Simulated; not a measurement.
Isoelectronic series with 60 electrons, all held in the configuration [Xe] 4f4 6s2, which need not be the ground one along the series. Calculated with a radial shooting solver on a logarithmic mesh with Libxc functionals: Dirac Kohn-Sham, PBE, spin-unpolarised, spherical densities, finite nucleus; open shells fill j = l - 1/2 first; Fermi nuclear charge, rms radius of each element as measured or else 0.836 A^(1/3) + 0.57 fm. Total energies (hartree) and mean radii <r> (bohr) (* marks an orbital that is empty in some or all of the ions):

ion	E (hartree)	4f7/2*	4f5/2	6s1/2	5p3/2
Nd	-9629.3831	1.151	1.124	4.441	1.760
Er8+	-13073.0525	0.5978	0.5933	2.051	1.182
Os16+	-17153.4422	0.4524	0.4486	1.459	0.9066
Po24+	-21921.2449	0.3699	0.3661	1.146	0.7408
U32+	-27447.5997	0.3147	0.3108	0.9435	0.6277
Fm40+	-33835.7071	0.2746	0.2706	0.7991	0.5447
Hs48+	-41232.8640	0.2439	0.2398	0.6889	0.4809
Lv56+	-49861.3831	0.2197	0.2153	0.6008	0.4301

4f7/2 drops below 6s1/2 between Nd and Er8+. 4f7/2 drops below 5p3/2 between Nd and Er8+. 4f5/2 drops below 6s1/2 between Nd and Er8+. 4f5/2 drops below 5p3/2 between Nd and Er8+.

Timing: 8 timed runs behind this needed 0.12 to 0.16 s of wall time each (median 0.14 s), on one thread (processor not recorded).
